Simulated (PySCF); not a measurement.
Compound: cis-Ti(THF)2F4, C8H16F4O2Ti (singlet state).
Geometry (PBE0-D3(BJ)/def2-SVP, Å), atoms numbered from 1 in this order:
```xyz
31
C8H16F4O2Ti angstrom
Ti    -1.485    0.012   -1.264
O     -1.164    0.030    0.921
C     -0.819   -1.121    1.698
C     -1.009   -0.679    3.137
C     -2.179    0.291    3.011
C     -1.862    1.006    1.710
H      0.210   -1.411    1.443
H     -1.486   -1.952    1.420
H     -1.208   -1.524    3.812
H     -0.113   -0.154    3.504
H     -3.126   -0.263    2.917
H     -2.274    0.984    3.859
H     -2.748    1.330    1.150
H     -1.199    1.874    1.855
F     -1.489   -0.012   -3.013
O      0.711    0.012   -1.358
C      1.547    1.146   -1.111
C      2.949    0.655   -1.421
C      2.690   -0.331   -2.557
C      1.395   -0.993   -2.121
H      1.393    1.463   -0.071
H      1.234    1.971   -1.771
H      3.629    1.473   -1.696
H      3.378    0.135   -0.549
H      2.543    0.211   -3.505
H      3.503   -1.056   -2.705
H      0.743   -1.292   -2.954
H      1.559   -1.868   -1.473
F     -3.204    0.027   -0.918
F     -1.154    1.749   -0.972
F     -1.126   -1.723   -0.984
```

Definitions: NICS(0) = −σiso at the ring centroid; NICS(1) = −σiso and NICS(1)zz = −σzz at ±1 Å along the ring normal z. Level: GIAO B3LYP/pcSseg-1 (pcSseg-2 on Ti) (PySCF, non-relativistic, gas phase) on the PBE0-D3(BJ)/def2-SVP geometry, one conformer.

Ring bond lengths (Å): O2–C3 1.432, C3–C4 1.517, C4–C5 1.525, C5–C6 1.518, C6–O2 1.436; O16–C17 1.430, C17–C18 1.517, C18–C19 1.526, C19–C20 1.519, C20–O16 1.435.

**Question.** What do the NICS probes read (ppm)?

**Answer.** 
```
               ring                    type  NICS(0)  NICS(1), two faces  NICS(1)zz, two faces  rms pucker (Å)  centre to ring atoms, mean (Å)
     O2–C3–C4–C5–C6  5-membered ring with O     -8.0         -3.5 / -3.4           -5.4 / -5.0            0.17                            1.24
O16–C17–C18–C19–C20  5-membered ring with O     -8.0         -3.4 / -3.5           -5.0 / -5.5            0.17                            1.24
```

**Question.** What do they say, and how far can they be read as aromaticity?

**Answer.** 
- O2–C3–C4–C5–C6: mean NICS(1)zz -5.2 ppm, shielded. C3, C4, C5, C6 have four or more neighbours, so the value isn't read as a sign of a π ring current.
- O16–C17–C18–C19–C20: mean NICS(1)zz -5.2 ppm, shielded. C17, C18, C19, C20 have four or more neighbours, and the NICS criterion for π rings isn't applied.

**Question.** What field does 9.4 T along the ring normal induce along that normal at the second NICS(1) probe listed for ring O2–C3–C4–C5–C6, 1 Å off the ring?

**Answer.** NICSzz × B0 = -5.0 ppm × 9.4 T = -47 μT, against the applied field.

**Question.** List the ring angles.

**Answer.** 
- O2–C3–C4–C5–C6: O2 111.4°, C3 104.5°, C4 101.7°, C5 102.1°, C6 104.7°; sum 524.4° against 540° for a flat convex ring.
- O16–C17–C18–C19–C20: O16 111.6°, C17 104.3°, C18 101.8°, C19 102.3°, C20 104.7°; sum 524.8° against 540° for a flat convex ring.

**Question.** How shielded are the nuclei of the rings and their hydrogens (means over atoms taken as equivalent)?

**Answer.** 
```tsv
atoms	environment	σ isotropic (ppm)
O2 (×2)	oxygen bonded to 2 C and Ti	247.8
C3 (×4)	carbon bonded to C, O and 2 H	105.9
C4 (×4)	carbon bonded to 2 C and 2 H	150.0
H7 (×8)	hydrogen on carbon	27.29
H9 (×8)	hydrogen on carbon	29.59
```

**Question.** How do the values depend on the level or the medium?

**Answer.** 
| level | NICS(0), O2–C3–C4–C5–C6 | mean NICS(1)zz, O2–C3–C4–C5–C6 | NICS(0), O16–C17–C18–C19–C20 | mean NICS(1)zz, O16–C17–C18–C19–C20 |
| --- | --- | --- | --- | --- |
| B3LYP/pcSseg-1 (pcSseg-2 on Ti), gas | -8.0 | -5.2 | -8.0 | -5.2 |
| PBE/pcSseg-1 (pcSseg-2 on Ti), gas | -8.2 | -5.5 | -8.2 | -5.5 |
| PBE0/pcSseg-1 (pcSseg-2 on Ti), gas | -8.4 | -5.5 | -8.4 | -5.5 |

The geometry is the same throughout.

Wall time of the runs with 31 atoms in the input: B3LYP/pcSseg-1 Ti:pcSseg-2 NMR shielding, 2.7 min; PBE/pcSseg-1 Ti:pcSseg-2 NMR shielding, 2.9 min; PBE0/pcSseg-1 Ti:pcSseg-2 NMR shielding, 2.9 min. They ran on 2 threads of Intel Xeon Platinum 8488C. This isn't a like-for-like benchmark. The hosts were shared, so the times are rough.
